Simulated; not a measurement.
Reactions of ClFGeH$_{4}$OSi (`F[SiH](Cl)[O][GeH3]`).

Isolated molecules relaxed with PBE0-D4/def2-TZVP; ΔE leaves out vibrations. CBS: MP2 limit from def2 TZ/QZ plus the TZ coupled-cluster correction, frozen cores. This one scheme is used for every species. For Ge, Ti outer-core shells are correlated without core-valence functions, which leaves a few kJ/mol of doubt a bond. Scalar relativity is left out up to krypton. Each species was taken in one conformer, which may not be the lowest.

Question: Order these by ΔE at CCSD(T)/CBS, lowest first. (An estimate is asked.)
A. `F[SiH](Cl)[O][GeH3]` + `CC(C)(F)F` → `C[C](F)(F)[GeH3]` + `CO[SiH](F)Cl`
B. `F[SiH](Cl)[O][GeH3]` + `CC#C[SiH2]Cl` → `F[SiH](Cl)C#C[SiH2]Cl` + `C[O][GeH3]`
C. `F[SiH](Cl)[O][GeH3]` + `F[SiH]([SiH3])S` → `F[SiH](S)[GeH3]` + `F[SiH](Cl)O[SiH3]`
D. `F[SiH](Cl)[O][GeH3]` + `[OH][Ti]([F])([Cl])[Cl]` → `Cl[SiH](Cl)[O][GeH3]` + `[OH][Ti]([F])([F])[Cl]`
E. `F[SiH](Cl)[O][GeH3]` + `BC[SiH2]O` → `BC[SiH](F)Cl` + `O[SiH2][O][GeH3]`
F. `F[SiH](Cl)[O][GeH3]` + NH₃ → `N[SiH](F)Cl` + `[OH][GeH3]`
G. `F[SiH](Cl)[O][GeH3]` + `C=CC(O)F` → `C=C[SiH](F)Cl` + `OC(F)[O][GeH3]`
H. `F[SiH](Cl)[O][GeH3]` + `F[Si](F)(Cl)[SiH2]Cl` → `F[Si](F)(Cl)[GeH3]` + `F[SiH](Cl)O[SiH2]Cl`

Answer: H (-99.7 kJ/mol), C (-78.2 kJ/mol), E (+4.5 kJ/mol), D (+36.2 kJ/mol), F (+69.2 kJ/mol), G (+127.2 kJ/mol), A (+161.6 kJ/mol), B (+187.7 kJ/mol).

Largest T1 diagnostic: 0.024, for `[OH][Ti]([F])([Cl])[Cl]`.

Wall times of runs on species here: PBE0-D4/def2-TZVP vibrational analysis (20 runs), 7.5 s to 3.4 min each. They ran on 2 to 4 threads of various AMD EPYC, Arm Neoverse and Intel Xeon processors (where recorded), plus one NVIDIA H100 GPU for one of the runs. Some shared hosts and GPUs; development build.
